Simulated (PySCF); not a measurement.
H2Si, charge +1, doublet, at a GFN2-xTB geometry (a state made from the parent by changing its charge; the spin is typed, not shown lowest).

Here is a job for PySCF.
```python
from pyscf import gto, scf, dft

mol = gto.M(
    atom='''
Si   -0.001454    0.073868    0.004323
H    -1.335763   -0.546367    0.017598
H     1.356118   -0.487783   -0.078120
''',
    basis='6-31g*',
    charge=1,
    spin=1,
    verbose=4,
)

mf = dft.UKS(mol)
mf.xc = 'tpss'
mf.kernel()
```

Q: What does this run give for the total energy, Mulliken (on the basis functions themselves) charges in atom order, number of basis functions, HOMO energy?

A: 
| Quantity | Result |
|---|---|
| total energy | -290.2810 Eh |
| Mulliken (on the basis functions themselves) charges in atom order | Si1 0.83, H2 0.09, H3 0.09 |
| number of basis functions | 22 |
| HOMO energy | -13.52 eV |

These values belong to the state on which the SCF converged, which isn't shown to be the lowest.
